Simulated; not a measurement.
Q: The mean radii <r> (bohr) of the occupied orbitals of an atom or ion are listed with their occupations. Method: non-relativistic Kohn-Sham, PBE, spin-polarised, spherical densities, point nucleus; computed with a radial shooting solver on a logarithmic mesh with Libxc functionals.

| orbital | occ. | <r> |
|---|---|---|
| 1s up | 1 | 0.01680 |
| 1s down | 1 | 0.01680 |
| 2s up | 1 | 0.07040 |
| 2s down | 1 | 0.07040 |
| 2p up | 3 | 0.05938 |
| 2p down | 3 | 0.05938 |
| 3s up | 1 | 0.1756 |
| 3s down | 1 | 0.1756 |
| 3p up | 3 | 0.1666 |
| 3p down | 3 | 0.1666 |
| 3d up | 5 | 0.1445 |
| 3d down | 5 | 0.1445 |
| 4s up | 1 | 0.3765 |
| 4s down | 1 | 0.3765 |
| 4p up | 3 | 0.3764 |
| 4p down | 3 | 0.3764 |
| 4d up | 5 | 0.3739 |
| 4d down | 5 | 0.3739 |
| 4f up | 7 | 0.3636 |
| 4f down | 7 | 0.3636 |
| 5s up | 1 | 0.7842 |
| 5s down | 1 | 0.7841 |
| 5p up | 3 | 0.8198 |
| 5p down | 3 | 0.8194 |
| 5d up | 5 | 0.9173 |
| 5d down | 5 | 0.9159 |
| 6s up | 1 | 1.664 |
| 6p up | 3 | 1.813 |
| 6p down | 3 | 1.819 |

Name the element and its charge. Open shells, if any, are filled with parallel spins first.

A: Z = 90, thorium, charge +5: Th5+ in [Xe] 4f14 5d10 6s1 6p6. The 1s radius gives Z: for a bare nucleus <r> = 1.5/Z, 0.01667 bohr for Z = 90, and screening makes it slightly larger (0.01680 here). The occupations add up to 85, and the charge is Z minus that.

The run behind this needed 0.18 s of wall time on one thread (processor not recorded).
